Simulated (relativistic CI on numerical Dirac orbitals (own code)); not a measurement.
Calculated levels, Mc XCVII

Calculated at this level of theory: Dirac-Coulomb-Breit CI, orbitals from a KLI potential per configuration, a model potential for QED, unscaled Slater integrals (own radial code, finite nucleus).

CI space (outside the closed core [Ne]): 3s²3p⁶3d, 3s²3p⁵3d², 3s3p⁶3d², 3s²3p⁶4s, 3s²3p⁶4p, 3s²3p⁶4d, 3s²3p⁵3d4s, 3s²3p⁶4f, 3s²3p⁵3d4p, 3p⁶3d³, 3p⁵3d⁴, 3p⁵3d³4s. Double excitations out of closed p, d and f shells are left out; levels of such configurations are missing from the list, as are those of other unlisted configurations, and high levels can miss mixing partners. These lack a partner that the ground configuration has and come out too high: 3s²3p⁵3d4p.

The lowest level is 3s²3p⁶3d ²D3/2, with 100 % of that term; Hund's rules for 3s²3p⁶3d give ²D with J = 3/2, in agreement.

```tsv
No.	Configuration	Term	J	E (eV)	%	Next component (%)
1	3s²3p⁶3d	²D	3/2	0.00	100	
2	3p⁵3d²(3F)	⁴D°	3/2	459.11	32	28 ⁴F°
3	3p⁵3d²(3F)	⁴D°	1/2	469.33	72	25 ²P°
4	3p⁵3d²(3F)	⁴F°	5/2	470.69	30	24 ²D°
5	3p⁵3d²(3F)	²G°	7/2	470.84	36	28 ²F°
6	3p⁵3d²(1S)	²P°	3/2	519.43	38	18 ²D°
7	3s²3p⁶3d	²D	5/2	590.96	100	
8	3p⁵3d²(3F)	⁴D°	5/2	1037.78	48	24 ²F°
9	3p⁵3d²(3F)	⁴G°	9/2	1041.36	69	22 ²G°
10	3p⁵3d²(3F)	⁴F°	7/2	1050.00	49	23 ⁴D°
11	3p⁵3d²(1G)	²H°	11/2	1058.06	78	22 ⁴G°
12	3p⁵3d²(3F)	⁴D°	3/2	1059.30	49	32 ²D°
13	3p⁵3d²(3P)	⁴P°	5/2	1060.75	40	28 ²F°
14	3p⁵3d²(3F)	²G°	7/2	1063.35	42	29 ²F°
15	3p⁵3d²(3P)	²S°	1/2	1078.56	37	28 ⁴P°
16	3p⁵3d²(1G)	²G°	7/2	1084.30	37	35 ²F°
17	3p⁵3d²(3P)	⁴D°	5/2	1088.56	51	37 ²D°
18	3p⁵3d²(1G)	²G°	9/2	1090.91	66	21 ²H°
19	3p⁵3d²(3P)	⁴S°	3/2	1096.83	39	28 ²D°
20	3p⁵3d²(3F)	²D°	3/2	1128.41	49	22 ⁴F°
21	3p⁵3d²(1G)	²F°	5/2	1135.64	80	13 ²D°
22	3p⁵3d²(3P)	²P°	1/2	1145.40	73	21 ⁴D°
23	3p⁵3d²(3F)	⁴G°	11/2	1629.01	78	22 ²H°
24	3p⁵3d²(1D)	²D°	5/2	1646.87	53	18 ²F°
25	3p⁵3d²(3F)	⁴F°	9/2	1648.74	53	40 ²G°
26	3p⁵3d²(1D)	²F°	7/2	1656.67	51	42 ⁴D°
27	3p⁵3d²(1D)	²P°	1/2	1671.22	60	26 ²S°
28	3p⁵3d²(3F)	²F°	7/2	1693.94	48	32 ⁴D°
29	3p⁵3d²(1S)	²P°	3/2	1712.92	50	27 ²D°
30	3p⁵3d²(3F)	²D°	5/2	1730.09	59	16 ²F°
```

Energies count from the lowest computed level; ° marks odd parity. Percentages are summed over parent terms; the parents shown are those of the largest component, closed shells are left out there.

The mean weight of the leading LS term, summed over parents, in these 30 levels is 56 %, and that of the leading jj configuration (from the same eigenvectors) 100 %, so jj coupling describes them better and the LS labels are nominal.

At this charge energies of transitions that change n are usually good to better than 1 %, and those within a shell (Δn = 0) to a few per cent.

LS names give the leading component of a level, which can be under half, so a name can repeat, a term be missing and a line seem to break the LS rules.

Run time: the run behind this took 0.87 s of wall time on one thread of Arm Neoverse N1. The host was shared with other jobs, which can slow a run.
